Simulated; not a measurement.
Input file for B(H)(Me)2(SH2) (C2H9BS), SMILES B(C)C.S (of its parts, which are bonded in the computed structure), neutral, multiplicity 1, PBE0/def2-SVPD. Geometry optimised at PBE-D3(BJ)/def2-SVP. The structure was generated by enumeration; whether it is a known compound was not checked.

Input:
```yaml
crystal:
  periodic: [false, false, false]
  atoms:
    - {symbol: B, position_ang: [0.66808103, 0.35682266, -0.20901338]}
    - {symbol: H, position_ang: [1.65306828, -0.31922223, -0.52875104]}
    - {symbol: C, position_ang: [0.80015845, 1.10310944, 1.21271837]}
    - {symbol: H, position_ang: [1.52809399, 1.93438452, 1.08334522]}
    - {symbol: H, position_ang: [1.19482037, 0.47345511, 2.03784575]}
    - {symbol: H, position_ang: [-0.14558959, 1.57498971, 1.56094370]}
    - {symbol: C, position_ang: [-0.04108090, 1.15825860, -1.40748787]}
    - {symbol: H, position_ang: [0.61731490, 2.00856261, -1.69373524]}
    - {symbol: H, position_ang: [-1.01821253, 1.60811417, -1.12116190]}
    - {symbol: H, position_ang: [-0.19625702, 0.56380349, -2.33363634]}
    - {symbol: S, position_ang: [-0.55490683, -1.29614074, 0.23995950]}
    - {symbol: H, position_ang: [-1.78731243, -0.71821827, 0.38345504]}
    - {symbol: H, position_ang: [-0.86228699, -1.73993874, -1.01397334]}
basis:
  gaussian:
    orbitals: def2-SVPD
hamiltonian:
  xc: {name: PBE0}
```

Program output:

```
WARN dft: RAYON_NUM_THREADS=1 ignored (pool sized by the plan → 1); use --threads N
Functional definition: PBE0
integrals: 0.09 GiB planned
1348 factors; their error is unknown
mean field: 0.76 GiB planned
mean field evaluation 1: about -13710.8945 eV, gradient 5.8e1 eV
mean field evaluation 2: about -13702.7757 eV, gradient 7.6e1 eV
mean field evaluation 4: about -13719.7536 eV, gradient 3.2e0 eV
mean field evaluation 8: about -13719.7802 eV, gradient 1.2e-1 eV
mean field evaluation 16: about -13719.8438 eV, gradient 7.0e-5 eV
mean field -13719.84382409 eV, -504.1949608913 hartree, gradient 7.0e-5 eV, S^2 0.000000; 0 other end points of the search recorded, 0 dependent functions left out
reference -13719.84386945 eV, -504.1949625580 hartree; 21, 21 occupied and 138, 138 virtual orbitals, 1348 factors
Total energy: -13719.84386945 eV, -504.1949625580 hartree
```

The calculation finished and met its thresholds.

Cost: around 3 core-seconds (rough).
